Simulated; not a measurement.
Consider the isomerisation: `[SiH3]N[CH2][GeH3]` → `C[SiH2][NH][GeH3]`.

Computed with an electronic-structure code on PBE0-D4/def2-TZVP structures; ΔE is electronic, products minus reactants. CCSD(T)/CBS is the MP2 limit (def2-TZVPP, def2-QZVPP) plus CCSD(T) − MP2 in def2-TZVPP, frozen cores. DFT in def2-TZVPP. For Ge outer-core shells are correlated without core-valence functions, which leaves a few kJ/mol of doubt a bond. Scalar relativity is left out up to krypton. One conformer a species, not always the lowest.

`[SiH3]N[CH2][GeH3]`:

Cartesian coordinates in Å:
```
Si -2.030 0.837 0.414
N -0.464 0.152 0.593
C 0.586 0.336 -0.389
Ge 1.821 -1.200 -0.407
H -2.859 0.349 1.546
H -2.065 2.331 0.412
H -2.595 0.392 -0.888
H -0.129 -0.032 1.525
H 0.138 0.399 -1.385
H 1.161 1.261 -0.248
H 1.090 -2.458 -0.902
H 2.307 -1.445 1.035
H 3.040 -0.921 -1.305
```

`C[SiH2][NH][GeH3]`:

Z-matrix (Å, degrees):
```
C
Si 1 1.866
H 1 1.093 2 110.6
H 1 1.092 2 111.0 3 120.5
H 1 1.094 2 110.9 3 -119.3
N 2 1.722 1 111.7 3 180.0
H 2 1.495 1 107.8 3 55.6
H 2 1.489 1 111.1 3 -62.1
Ge 6 1.837 2 127.3 1 139.4
H 6 1.010 2 117.1 1 -56.5
H 9 1.539 6 108.1 2 -151.8
H 9 1.543 6 112.0 2 88.4
H 9 1.534 6 107.1 2 -31.9
```

CCSD(T)/CBS gives -28.1 kcal/mol.

Question: Another level gave -28.1 kcal/mol. Which?
A. BHLYP/def2-TZVPP
B. PBE0/def2-TZVPP
C. BLYP/def2-TZVPP
D. MP2/def2-TZVPP

Answer: A. BHLYP -28.1, PBE0 -27.0, BLYP -25.9, MP2/def2-TZVPP -29.1 kcal/mol.

Largest T1 diagnostic among the species: 0.011.

From BLYP to BHLYP (50 % exact exchange), in def2-TZVPP and without D4, ΔE moves by −2.2 kcal/mol. At CCSD(T), def2-SVP lies +3.2 kcal/mol from the extrapolated value and def2-TZVPP +0.1 kcal/mol. Leaving LDA and LC-ωPBE aside and taking each functional with its dispersion term where it has one, the values, not all of them listed here, spread over 4.0 kcal/mol, from B97M-V to revPBE-D4. LDA lies +0.9 kcal/mol from PBE without D4.

CCSD(T)/CBS has its own doubt, a few kJ/mol and more with outer-core shells, so smaller differences from it don't rank the levels.

Wall times of runs on species here (13 atoms): revPBE-D4/def2-TZVPP single point (2 runs), 1.6 to 2.4 s each; PBE-D4/def2-TZVPP single point (2 runs), 2.9 to 3.4 s each; CCSD(T)/def2-SVP single point (2 runs), 6.5 to 8.5 s each; B97M-V/def2-TZVPP single point (2 runs), 6.5 to 11 s each; PBE0-D4/def2-TZVP relaxation (2 runs), 45 to 52 s each; CCSD(T)/def2-TZVPP single point (2 runs), 4.4 to 5.3 min each. They ran on 4 threads of Arm Neoverse V1 or Arm Neoverse V2 (where recorded). Some hosts were shared with other jobs. The program was a development build.
